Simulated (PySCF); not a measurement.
Computed properties of Al(H)(F)2(NH3) (AlF2H4N), SMILES N.[F][AlH][F] (of its parts, which are bonded in the computed structure), neutral, multiplicity 1

Al(H)(F)2(NH3) (AlF2H4N), SMILES N.[AlH]([F])[F] (of its parts, which are bonded in the computed structure), neutral, multiplicity 1. Geometry optimised at TPSSh-D3(BJ)/def2-SVP. Other conformers were not sampled. All values are computed for the isolated molecule unless a solvent is named; none is compared with measurement here.

**Structure.** The optimised structure has Cs symmetry. All 18 harmonic modes at TPSSh-D3(BJ)/def2-SVP (PySCF) are real, so it is a minimum.

**Vibrations.** The strongest infrared lines (harmonic, unscaled, degenerate partners summed) lie at 897 cm⁻¹ (223 km/mol, Al 52 %, F 40 %), 1975 cm⁻¹ (208 km/mol, H 97 %), 1223 cm⁻¹ (194 km/mol, H 82 %, N 18 %). The softest mode is at 106 cm⁻¹ and the zero-point energy is 31.9 kcal/mol.

**Electronic structure.** B3LYP/def2-TZVPD (PySCF) places the frontier levels at -8.40 and -1.11 eV, a gap of 7.29 eV, and gives a dipole moment of 5.87 D and a mean polarisability of 37.3 bohr³.

**Excitations.** TDDFT-PBE0/def2-SVPD (PySCF) has S1 at 7.13 eV (174 nm, f = 0.067, bright); the most intense of the 10 singlets computed lies at 8.54 eV (f = 0.13). T1 (TDA) is at 6.80 eV. No vertical singlet excitation falls in the visible range (under 3.1 eV).

**NMR.** GIAO shifts at HF/pcSseg-1 (PySCF) (non-relativistic, atoms alike by connectivity averaged): ¹H from 2.9 to 3.8 ppm against TMS; ¹⁹F at -153.3 ppm against CFCl3.
